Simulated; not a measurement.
Results of a calculation; reference values are marked as such.
Correlation energies from several functionals, in hartree. Species: Se4+ [Ar] 3d10 4s2; Rb [Kr] 5s1; S+ [Ne] 3s2 3p3; Np40+ [Kr] 4d10 4f7. Level of theory: non-relativistic Kohn-Sham, r2SCAN, spin-polarised, spherical densities, point nucleus; meta-GGA in the generalised Kohn-Sham scheme (a radial shooting solver on a logarithmic mesh with Libxc functionals). Every spin shell is full or empty, so the densities are truly spherical. Functionals are evaluated on that one density, not self-consistently.

functional,Se4+,Rb,S+,Np40+
PW92,-2.8624,-3.3448,-1.1570,-6.5430
Chachiyo,-2.8228,-3.2971,-1.1336,-6.4833
PBEsol,-1.7136,-2.0558,-0.63620,-3.9160
LYP,-1.5122,-1.7821,-0.58827,-3.0319
PW91,-1.6315,-1.9521,-0.59710,-3.8241
AM05,-2.6428,-3.0925,-1.0484,-6.1668
TPSS,-1.5001,-1.8021,-0.54813,-3.4756
revTPSS,-1.5207,-1.8292,-0.56244,-3.4936
r2SCAN,-1.5154,-1.8112,-0.54397,-3.4621
B95,-1.8317,-2.1634,-0.63040,-4.7058
Tao-Mo,-1.4318,-1.7205,-0.49595,-3.3948

Run times: 4 timed runs behind this took 0.13 to 0.2 s of wall time each, on one thread (processor not recorded).
